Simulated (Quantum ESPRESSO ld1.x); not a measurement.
The numbers below are computed, except where a source is named.
All-electron atom: the einsteinium ion Es2+ in [Rn] 5f11. Level of theory: scalar-relativistic Kohn-Sham, BLYP, spin-unpolarised, spherical densities, point nucleus (ld1.x of Quantum ESPRESSO 7.5).

Unscreened Slater integrals over Kohn-Sham orbitals (hartree).

integral      value
F0(5f,5f)   0.80105
F2(5f,5f)   0.39111
F4(5f,5f)   0.25358
F6(5f,5f)   0.18560
F0(5f,6p)   0.62859
F2(5f,6p)   0.27256
G2(5f,6p)   0.17952
G4(5f,6p)   0.13135
F0(5f,6s)   0.73871
G3(5f,6s)   0.22913
F0(5f,5d)   0.94410
F2(5f,5d)   0.44572
F4(5f,5d)   0.28740
G1(5f,5d)   0.53166
G3(5f,5d)   0.32852
G5(5f,5d)   0.23454
F0(6p,6p)   0.55496
F2(6p,6p)   0.30226
F0(6p,6s)   0.61357
G1(6p,6s)   0.37068
F0(6p,5d)   0.68282
F2(6p,5d)   0.21812
G1(6p,5d)  0.060721
G3(6p,5d)  0.058201
F0(6s,6s)   0.70529
F0(6s,5d)   0.83260
G2(6s,5d)   0.14228
F0(5d,5d)    1.1853
F2(5d,5d)   0.62632
F4(5d,5d)   0.42734

Derived for the open shells (J is the average intra-shell exchange parameter used in DFT+U). 5f: F4/F2 = 0.648, F6/F2 = 0.475, J = (286 F2 + 195 F4 + 250 F6)/6435 = 0.03228 hartree.

Run time: the run behind this took 0.84 s of wall time on one thread of Intel Xeon at 2.6 GHz. The host was shared with other jobs.
